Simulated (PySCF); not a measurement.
## Frontier orbitals and the lowest excitations

Species: C5H7N3.
Cartesian coordinates in Å at the GFN2-xTB level; atoms count from 1:
```xyz
15
C5H7N3 angstrom
C     -2.2580   -1.4306   -0.1719
C     -0.9597   -1.1626   -0.1130
C     -0.4225    0.1734   -0.0044
N     -1.1591    1.2830    0.0459
N     -0.2865    2.2565    0.1410
N      0.9774    1.8851    0.1588
C      0.9413    0.5648    0.0676
C      2.1600   -0.2796    0.0516
H     -2.6264   -2.4386   -0.2526
H     -2.9852   -0.6379   -0.1401
H     -0.2211   -1.9527   -0.1440
H     -0.5629    3.2246    0.1971
H      3.0387    0.3544    0.1267
H      2.1491   -0.9777    0.8879
H      2.2108   -0.8540   -0.8727
```

Theory: PySCF, TDDFT CAM-B3LYP/def2-SVPD, vertical, gas phase, core orbitals frozen in the response.

Kohn–Sham orbitals with the atoms that hold most of them (Löwdin shares over 4%, at most four atoms; ? is withheld):

```
orbital  ε (eV)                             atoms
 LUMO+2    1.55     N6 30%, C7 22%, N5 11%, N4 7%
 LUMO+1    1.48  C8 27%, C2 12%, H11 11%, H14 11%
   LUMO       ?    C1 22%, C2 19%, N4 18%, C3 12%
   HOMO   -8.03                                 ?
 HOMO-1   -9.41                                 ?
 HOMO-2   -9.97      N4 40%, N6 40%, N5 5%, C3 5%
 HOMO-3  -10.60    N6 25%, N4 23%, C7 14%, C3 14%
```

Question: Give the leading atoms of the HOMO-1.

Answer: N6 (bonded to C and N) 28%; N4 (bonded to C and N) 22%; C7 (bonded to 2 C and N) 18%; N5 (bonded to 2 N and H) 12%. By element: nitrogen 62%, carbon 18% or more.

Question: Which atoms hold the HOMO, and with what shares?

Answer: C1 (bonded to C and 2 H) 23%; C2 (bonded to 2 C and H) 16%; N5 (bonded to 2 N and H) 15%; C3 (bonded to 2 C and N) 15%. By element: carbon 54% or more, nitrogen 15% or more.

Question: What is the LUMO energy, and the HOMO–LUMO gap?

Answer: ε(LUMO) = 0.13 eV; the gap is 8.16 eV (0.2999 hartree).

Question: The HOMO–LUMO gap is 8.16 eV. Where does the response calculation put the lowest singlet, and from which orbitals?

Answer: S1 is at 5.40 eV (f = 0.318), 2.76 eV below the gap, made of HOMO→LUMO (97%). Without the coupling terms of the response equations the lowest excitation would equal the gap.

Question: Give energy, strength and leading configuration of S1, S2 and S4, and follow the Löwdin shares of the leading atoms from the occupied to the empty orbital.

Answer: 
- S1 (5.40 eV, f 0.318), HOMO→LUMO (97%): C1 23% → 22%, C2 16% → 19%
- S2 (6.14 eV, f 0.0008), HOMO-2→LUMO (77%): N4 40% → 18%, N6 40% → at most 12%, C1 at most 6% → 22%, C2 at most 6% → 19%
- S4 (6.79 eV, f 0.013), HOMO→LUMO+1 (83%): C1 23% → at most 11%, C2 16% → 12%, C8 at most 15% → 27%

Löwdin shares depend on the basis, the more so with diffuse functions.

One conformer stands for the species.

Cost: the TDDFT CAM-B3LYP/def2-SVPD run behind this (15 atoms in its input) took 78 s (wall time) on one thread (processor not recorded).
